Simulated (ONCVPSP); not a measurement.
**Scattering properties, ONCV potential for neptunium**

- Element: Np
- Generator: ONCVPSP 4.0.1
- Type: optimised norm-conserving Vanderbilt (ONCV)
- Functional: BLYP
- Relativity: fully relativistic
- Frozen core: [Xe] 4f14
- Valence charge: 25
- Reference configuration: 5d10 5f4 6s2 6p6 6d1 7s1.75 7p0.25
- Partial waves: 6s+7s: rc 2.40 bohr, ncon 5, nbas 10, qcut 4.4 1/bohr, 2 projectors; 6p+7p: rc 3.50 bohr, ncon 4, nbas 8, qcut 4.9 1/bohr, 2 projectors; 5d+6d: rc 1.25 bohr, ncon 4, nbas 8, qcut 12.7 1/bohr, 2 projectors; 5f: rc 1.60 bohr, ncon 3, nbas 7, qcut 11.7 1/bohr, 3 projectors, debl 1.8 Ha
- Local potential: polynomial inside 1.10 bohr (lpopt 5, dvloc0 0 Ha)
- Core correction: none

Open shells are filled in proportion to 2j + 1.

The phase is arctan(r·R′/R) of the radial function R(r), unwrapped; energies in Ha, scanned from -5 to 5 Ha. A pole is an energy at which the radial function vanishes at the test radius. The pseudo phase is shifted by a multiple of π to meet the all-electron one at the reference energy, and phase errors are pseudo minus all-electron; the curves can meet again beyond the range given. Levels narrower than the energy grid can be missing from the lists of poles. Where the grid stepped over a known ghost or core level, its pole and its step of π were put in at the level’s energy.

```csv
channel,radius (bohr),reference energy (Ha),"poles, all-electron","poles, pseudo",unbroken range about the reference energy with phases within 0.05 rad,phase error 1 Ha above the reference energy (rad)
s,2.43,-0.16,"-1.67, 2.99","-1.67, 2.84",below 3.6,-0.003
p3/2,3.55,-0.04,"-0.76, 1.22, 4.17","-3.63, -0.76, 1.21, 3.61",-3.6 to 2.0,-0.001
p1/2,3.55,-0.06,"-1.13, 0.90, 3.69","-1.58, -1.13, 0.90, 3.48",-1.6 to 1.8,-0.001
d5/2,1.27,-0.08,-2.38,-2.38,the whole range,+0.000
d3/2,1.27,-0.10,-2.86,-2.86,the whole range,+0.000
f7/2,1.62,-0.14,0.88,0.88,the whole range,-0.000
f5/2,1.62,-0.18,0.80,0.80,the whole range,-0.000
```

Note: ghosts flagged at negative energy: s at -230.3 eV, p3/2 at -98.9 eV, p1/2 at -43.1 eV; no localised positive-energy state flagged. A true bound ghost makes a file unfit for plane-wave use.

Phases in the p3/2 channel:

```json
{"E (Ha)": "-4.96", "all-electron": "1.470", "pseudo": "4.611"}
{"E (Ha)": "-4.48", "all-electron": "1.463", "pseudo": "4.605"}
{"E (Ha)": "-4.00", "all-electron": "1.456", "pseudo": "4.597"}
{"E (Ha)": "-3.52", "all-electron": "1.446", "pseudo": "1.446"}
{"E (Ha)": "-3.04", "all-electron": "1.435", "pseudo": "1.435"}
{"E (Ha)": "-2.56", "all-electron": "1.419", "pseudo": "1.419"}
{"E (Ha)": "-2.08", "all-electron": "1.395", "pseudo": "1.395"}
{"E (Ha)": "-1.60", "all-electron": "1.356", "pseudo": "1.356"}
{"E (Ha)": "-1.12", "all-electron": "1.250", "pseudo": "1.250"}
{"E (Ha)": "-0.64", "all-electron": "-1.758", "pseudo": "-1.758"}
{"E (Ha)": "-0.16", "all-electron": "-2.184", "pseudo": "-2.184"}
{"E (Ha)": "0.32", "all-electron": "-4.136", "pseudo": "-4.137"}
{"E (Ha)": "0.80", "all-electron": "-4.595", "pseudo": "-4.596"}
{"E (Ha)": "1.28", "all-electron": "-4.725", "pseudo": "-4.728"}
{"E (Ha)": "1.76", "all-electron": "-4.838", "pseudo": "-4.853"}
{"E (Ha)": "2.24", "all-electron": "-5.203", "pseudo": "-5.541"}
{"E (Ha)": "2.72", "all-electron": "-7.469", "pseudo": "-7.633"}
{"E (Ha)": "3.20", "all-electron": "-7.732", "pseudo": "-7.792"}
{"E (Ha)": "3.68", "all-electron": "-7.808", "pseudo": "-7.863"}
{"E (Ha)": "4.16", "all-electron": "-7.853", "pseudo": "-7.947"}
{"E (Ha)": "4.64", "all-electron": "-7.895", "pseudo": "-8.407"}
```

The phases are scanned on a grid, which can step over a narrow ghost, so a range of agreement may be shorter than given.

The ONCVPSP run behind this took 12 s on one thread (processor not recorded).
